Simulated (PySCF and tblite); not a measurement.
The numbers below are computed, except where a source is named.
5 regioisomers of C5H3BrO2S:

```json
{"isomer": "A", "SMILES": "[O:1]=[c:2]1[cH:3][c:4]([SH:5])[cH:6][c:7]([Br:8])[o:9]1"}
{"isomer": "B", "SMILES": "[O:1]=[c:2]1[o:3][cH:4][cH:5][c:6]([SH:7])[c:8]1[Br:9]"}
{"isomer": "C", "SMILES": "[O:1]=[c:2]1[cH:3][c:4]([SH:5])[c:6]([Br:7])[cH:8][o:9]1"}
{"isomer": "D", "SMILES": "[O:1]=[c:2]1[cH:3][c:4]([Br:5])[cH:6][c:7]([SH:8])[o:9]1"}
{"isomer": "E", "SMILES": "[O:1]=[c:2]1[o:3][c:4]([Br:5])[cH:6][cH:7][c:8]1[SH:9]"}
```

Protocol: conformer search, at most 2 conformers an isomer, GFN2-xTB geometries, energies PBE0/pcSseg-1 (D3(BJ) added where defined), weights at 298.15 K with GFN2-xTB thermal terms. Programs: PySCF with density fitting and tblite.

Equilibrium rotational constants and dipole components of each isomer's leading conformer, in random order:

| set | A (MHz) | B (MHz) | C (MHz) | abs μa | abs μb | abs μc (D) |
| --- | --- | --- | --- | --- | --- | --- |
| P | 1523 | 541 | 399 | 0.14 | 3.08 | 0.00 |
| Q | 1601 | 655 | 465 | 4.41 | 0.31 | 0.00 |
| R | 1445 | 570 | 409 | 1.68 | 3.69 | 0.00 |
| S | 3176 | 443 | 389 | 0.98 | 3.21 | 0.00 |
| T | 1212 | 975 | 540 | 2.15 | 3.77 | 0.01 |

Q: Match sets and isomers.

A: P is D (Cs), Q is C (Cs), R is A (Cs), S is E (Cs), T is B (Cs).

The whole study took 7.9 min on 1 thread of Arm Neoverse V1, shared host (rough), peak memory 1.1 GiB, launched as `OMP_NUM_THREADS=1 python ens_run.py task.json out`.
